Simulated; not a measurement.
System: CH₃Li, net charge 0, singlet state. SMILES: [CH3][Li]
Coordinates optimised at B3LYP-D3(BJ)/def2-TZVP:
```
C
H 1 1.0977
H 1 1.0977 2 106.12
H 1 1.0977 2 106.12 3 112.60
Li 1 1.9692 2 112.65 3 -123.70
```
Charge 0, spin multiplicity 1.

B3LYP/6-311+G** beside other levels, property by property. Set-up: 6-31G* and kin with 6d, 5d where marked; non-relativistic; each state is the SCF solution reached for its charge and spin; no spin-orbit coupling; dispersion terms only where a functional's name holds one; atomisation electronic, to ground-state atoms; 6-311+G** with 5d; open shells spin-unrestricted; frozen cores in correlated levels. CBS(X,Y): correlation extrapolated as X^-3; Hartree-Fock from the larger set. First-principles rows: single points at B3LYP-D3(BJ) geometries, with unscaled harmonic terms from B3LYP/6-31G* at its own minima, enthalpies of formation by atomisation with measured atoms. Levels can end on unlike triplets.

Coupled cluster is a level with limits of its own, used here on species with T1 under 0.025 (0.045 for open shells) and stable references: CCSD(T)/CBS(def2-TZVPPD,def2-QZVPPD).

```tsv
property	B3LYP/6-311+G**	B3LYP/6-31G*	PBE/def2-TZVPD	wB97M-V/def2-TZVPD	to compare with
atomisation energy (kcal/mol)	354.5	353.3	356.4	358.4	355.7 coupled cluster
enthalpy of formation at 298 K (kcal/mol)	27.6	28.8	25.7	23.8	26.4 coupled cluster
vertical triplet-singlet gap, E(triplet) - E(singlet) (eV)	2.87	2.78	2.84	3.19	2.96 coupled cluster
```

As the rows show:
- atomisation energy: B3LYP/6-311+G** lies 1.2 kcal/mol below coupled cluster.
- enthalpy of formation at 298 K: B3LYP/6-311+G** lies 1.2 kcal/mol above coupled cluster.
- vertical triplet-singlet gap, E(triplet) - E(singlet): B3LYP/6-311+G** lies 0.09 eV below coupled cluster.

The properties are those with a value to compare with, at most eight drawn at random. No case is left out for the size of its miss. Left out are saddle points of the reference geometry, anions that the best level run finds unbound, excited spin states, species near biochemistry, cases with under five habitual levels, runs that failed or whose electronic state is in doubt, and table entries that another table contradicts.
